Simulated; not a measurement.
Isolated molecules relaxed with PBE0-D4/def2-TZVP; ΔE leaves out vibrations. CBS: MP2 limit from def2 TZ/QZ plus the TZ coupled-cluster correction, frozen cores. This one scheme is used for every species. DFT in def2-TZVPP. B3LYP here is the variant with VWN-RPA as its local correlation; programs differ in this. One conformer a species, not always the lowest.

`FCBCl` + `NC[SiH3]` → `FCNC[SiH3]` + `BCl`  (substitution at a C–B bond)

```
          level  ΔE (kcal/mol)  difference from CCSD(T)/CBS
    LDA (SPW92)            4.4                          0.1
         PBE-D4            4.9                          0.6
        BLYP-D4            4.2                         -0.1
       B3LYP-D4            4.3                          0.0
     r2SCANh-D4            4.8                          0.5
     r2SCAN0-D4            4.7                          0.4
        ωB97X-V            3.7                         -0.6
          B3LYP            4.6                          0.3
CCSD/def2-TZVPP            3.9                         -0.4
  HF/def2-QZVPP            3.2                         -1.1
    CCSD(T)/CBS            4.3                            0
```

Largest T1 diagnostic among the species: 0.012.

At CCSD(T), def2-SVP lies −3.0 kcal/mol from the extrapolated value and def2-TZVPP −0.6 kcal/mol. Leaving LDA and LC-ωPBE aside and taking each functional with its dispersion term where it has one, the values, not all of them listed here, spread over 2.6 kcal/mol, from ωB97X-V to B97M-V. LDA lies −0.8 kcal/mol from PBE without D4.

CCSD(T)/CBS has its own doubt, a few kJ/mol and more with outer-core shells, so smaller differences from it don't rank the levels.

Wall-clock times of runs on species here (4 to 13 atoms): CCSD(T)/def2-SVP single point (4 runs), 0.25 to 14 s each on 2 to 4 threads; B3LYP-D4/def2-TZVPP single point (4 runs), 0.7 to 4.2 s each on 2 to 4 threads; CCSD(T)/def2-QZVPP single point, 6.5 s on 2 threads; PBE0-D4/def2-TZVP vibrational analysis (4 runs), 3.1 s to 6.8 min each on 2 to 4 threads. They ran on Arm Neoverse V1 or Arm Neoverse V2 (where recorded). Some hosts were shared, so the times are rough. The program was a development build.
